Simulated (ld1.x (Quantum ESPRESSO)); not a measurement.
**Building the RRKJ potential for Zn (Z = 30) (LDA (PZ), scalar-relativistic).**

ld1.x (Quantum ESPRESSO) 7.5 input, shortened:

```
&input
   title='Zn', zed=30., rel=1, dft='PZ', iswitch=3,
   config='[Ar] 3d10 4s2 4p0'
 /
 &inputp
   pseudotype=2, tm=.false., rho0=0.02, lloc=1,
   nlcc=.true.
 /
3
4S  1  0   2.00   0.00  1.60  1.60  0.0
3D  3  2  10.00   0.00  0.75  0.75  0.0
4P  2  1   0.00   0.00  2.60  2.60  0.0
 &test
   configts(1)='3d10 4s2 4p0'
 /
```

All-electron outer shells of the reference configuration (LDA (PZ), scalar-relativistic, ld1.x):

```csv
shell,level (eV),outermost node (bohr),outermost maximum (bohr)
3s,-128.62,0.28,0.59
3p,-83.26,0.25,0.59
3d,-10.42,–,0.56
4s,-6.23,0.85,2.09
4p,-1.23,0.92,3.04
```

Task: Is a potential produced?

Result: No. ld1.x (Quantum ESPRESSO) 7.5 stopped with "compute_chi: n is too large": the Bessel-function wave could not be built (negative determinant in compute_phi), and the routine for χ then failed on it.

Time and hardware: the run behind this lasted 0.6 s of wall time on one thread (processor not recorded).
